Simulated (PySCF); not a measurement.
HKO (SMILES [OH][K]), singlet, geometry from GFN2-xTB (such geometries of metal compounds can be far from the true shape).

Input for PySCF:
```python
from pyscf import gto, scf, dft

mol = gto.Mole()
mol.atom = '''
    K    -0.515992   -0.253325   -0.435053
    O     1.047786    0.444316    0.880931
    H     1.421565    1.258641    1.218564
'''
mol.basis = '3-21g'
mol.charge = 0
mol.spin = 0
mol.verbose = 4
mol.build()

mf = dft.RKS(mol)
mf.xc = 'pbe0'
mf.kernel()
```

**Question.** What does this run give for the total energy, HOMO energy, Mulliken (on the basis functions themselves) charges in atom order?

**Answer.** 
```yaml
total_energy: -672.0167 Eh
HOMO energy: -3.66 eV
Mulliken (on the basis functions themselves) charges in atom order: K1 0.55, O2 -0.82, H3 0.28
```
